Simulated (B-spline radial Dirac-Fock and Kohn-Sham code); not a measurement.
## Relativistic shifts of the levels of Db⁹⁸⁺

System: the Db⁹⁸⁺ ion, [He] 2s2 2p3 (predicted ground configuration).

Both columns are ΔSCF binding energies of the configuration average from a radial B-spline solver: non-relativistic Hartree-Fock with a point nucleus, and Dirac-Fock with a finite nucleus and the Coulomb interaction alone, averaged over the two j levels with weights 2j+1.

| shell | Hartree-Fock (eV) | Dirac-Fock (eV) | shift (eV) | shift (%) |
| --- | --- | --- | --- | --- |
| 1s | 145140.8 | 175454.2 | +30313.42 | +20.89 |
| 2s | 34713.8 | 44027.9 | +9314.03 | +26.83 |
| 2p | 34375.3 | 38120.9 | +3745.62 | +10.90 |

Relativity binds 1s, 2s, 2p more strongly, among those listed most of all 2s in relative terms.

Values without a named source are computed, but for edge energies of neutral atoms, which are taken from tables.
